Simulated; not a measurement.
Zero-point energy: PBE against PBE0 for 22 period-3 main-group species (kcal/mol; each level at its own relaxed geometries; where no basis is named, def2-TZVP; DFT functionals carry a dispersion term only where D3 is named).

```json
[
 {"species": "C2H8OSi (SMILES CC[SiH2]O), singlet", "quantity": "harmonic zero-point energy", "PBE": "58.66", "PBE0": "60.51", "PBE − PBE0": "-1.85"},
 {"species": "C3H6Si3, bonds 1 C–C, 3 C–H, 5 C–Si, 3 H–Si, 1 Si–Si (Cs), singlet", "quantity": "harmonic zero-point energy", "PBE": "44.79", "PBE0": "46.33", "PBE − PBE0": "-1.54"},
 {"species": "C2H8AlN (SMILES C[N](C)[AlH2]), singlet", "quantity": "harmonic zero-point energy", "PBE": "58.22", "PBE0": "60.10", "PBE − PBE0": "-1.88"},
 {"species": "SiF3(CH3), singlet", "quantity": "harmonic zero-point energy", "PBE": "28.15", "PBE0": "29.04", "PBE − PBE0": "-0.90"},
 {"species": "CH8OSi2 (SMILES OC[SiH2][SiH3]), singlet", "quantity": "harmonic zero-point energy", "PBE": "50.62", "PBE0": "52.38", "PBE − PBE0": "-1.76"},
 {"species": "C2H8OSi2 (SMILES [SiH3][SiH]1COC1), singlet", "quantity": "harmonic zero-point energy", "PBE": "55.73", "PBE0": "57.75", "PBE − PBE0": "-2.03"},
 {"species": "FH5OSi2 (SMILES O[SiH2][SiH2]F), singlet", "quantity": "harmonic zero-point energy", "PBE": "30.95", "PBE0": "32.06", "PBE − PBE0": "-1.11"},
 {"species": "CH6AlN (SMILES [CH3][AlH][NH2]), singlet", "quantity": "harmonic zero-point energy", "PBE": "41.36", "PBE0": "42.58", "PBE − PBE0": "-1.22"},
 {"species": "C2H12Si3 (SMILES C[Si@@H]([SiH3])C[SiH3]), singlet", "quantity": "harmonic zero-point energy", "PBE": "74.51", "PBE0": "76.75", "PBE − PBE0": "-2.24"},
 {"species": "Cl2H4OSi2 (SMILES O[Si]([SiH3])(Cl)Cl), singlet", "quantity": "harmonic zero-point energy", "PBE": "26.08", "PBE0": "27.02", "PBE − PBE0": "-0.94"},
 {"species": "Cl2H2O2Si2 (SMILES Cl[Si]1(Cl)O[SiH2]O1), singlet", "quantity": "harmonic zero-point energy", "PBE": "18.99", "PBE0": "19.82", "PBE − PBE0": "-0.83"},
 {"species": "C2H8Cl2Si2 (SMILES [SiH3]C([SiH3])C(Cl)Cl), singlet", "quantity": "harmonic zero-point energy", "PBE": "52.92", "PBE0": "54.79", "PBE − PBE0": "-1.87"},
 {"species": "H6S2Si2 (SMILES S[SiH2][SiH2]S), singlet", "quantity": "harmonic zero-point energy", "PBE": "32.58", "PBE0": "33.71", "PBE − PBE0": "-1.14"},
 {"species": "CH6OSi2 (SMILES O=C([SiH3])[SiH3]), singlet", "quantity": "harmonic zero-point energy", "PBE": "34.48", "PBE0": "35.83", "PBE − PBE0": "-1.35"},
 {"species": "C3H10Al2 (SMILES [AlH2][CH2]C[CH2][AlH2]), singlet", "quantity": "harmonic zero-point energy", "PBE": "65.58", "PBE0": "67.64", "PBE − PBE0": "-2.05"},
 {"species": "H8O3Si3 (SMILES O[SiH](O)[SiH2]O[SiH3]), singlet", "quantity": "harmonic zero-point energy", "PBE": "51.67", "PBE0": "53.52", "PBE − PBE0": "-1.85"},
 {"species": "C3H3Al, [CH]1=[C]2[CH2][Al]12 (Cs), singlet", "quantity": "harmonic zero-point energy", "PBE": "27.75", "PBE0": "28.64", "PBE − PBE0": "-0.89"},
 {"species": "C2H6Cl2Si (SMILES ClCC[SiH2]Cl), singlet", "quantity": "harmonic zero-point energy", "PBE": "46.10", "PBE0": "47.63", "PBE − PBE0": "-1.53"},
 {"species": "CH7NSi (SMILES C[SiH2]N), singlet", "quantity": "harmonic zero-point energy", "PBE": "48.39", "PBE0": "49.81", "PBE − PBE0": "-1.42"},
 {"species": "ClH5OSi2 (SMILES O[Si@@H]([SiH3])Cl), singlet", "quantity": "harmonic zero-point energy", "PBE": "30.06", "PBE0": "31.11", "PBE − PBE0": "-1.06"},
 {"species": "[C3H9OSi]+, singlet", "quantity": "harmonic zero-point energy", "PBE": "70.72", "PBE0": "72.87", "PBE − PBE0": "-2.15"},
 {"species": "C2H9ClSi2 (SMILES C[C@@H]([SiH3])[SiH2]Cl), singlet", "quantity": "harmonic zero-point energy", "PBE": "60.30", "PBE0": "62.20", "PBE − PBE0": "-1.89"}
]
```

Over these rows PBE lies above PBE0 in 0 and below it in 22. Mean signed difference -1.52 kcal/mol (median -1.53), mean absolute 1.52 kcal/mol. Range: -2.24 (C2H12Si3 (SMILES C[Si@@H]([SiH3])C[SiH3]), singlet) to -0.83 (Cl2H2O2Si2 (SMILES Cl[Si]1(Cl)O[SiH2]O1), singlet); the mean absolute value is 3.2 % of the mean PBE0 value.

PBE0 is itself an approximate functional, so these are differences between two approximations. How the rows were picked: each rests on the lowest structure that PBE0 found for a species, here main-group singlets alone, and only if it has the bonds drawn (isomer and cluster sets apart). 305 such values of this class stand on points that pass the checks (modes over 15 cm⁻¹, clear bonding, no singlet with degenerate open orbitals and, where defined, T1 under 0.022 for singlets or 0.03 for open shells and <S²> within 0.1 of the pure value); species with a large T1 in CCSD(T) are not taken. For 292 of them PBE reaches like points (same bonds, angles within 12°, torsions within 30°, angle sums at three-coordinate atoms within 8°) that pass too; the other 13 are left out, so the spread may be understated. These 22, one a species, are a random draw from those not tabulated elsewhere. Differences are taken before rounding.

C3H3Al, [CH]1=[C]2[CH2][Al]12 (Cs), singlet: The multiplicity was held at 1; other spin states were not compared, and one may lie lower.
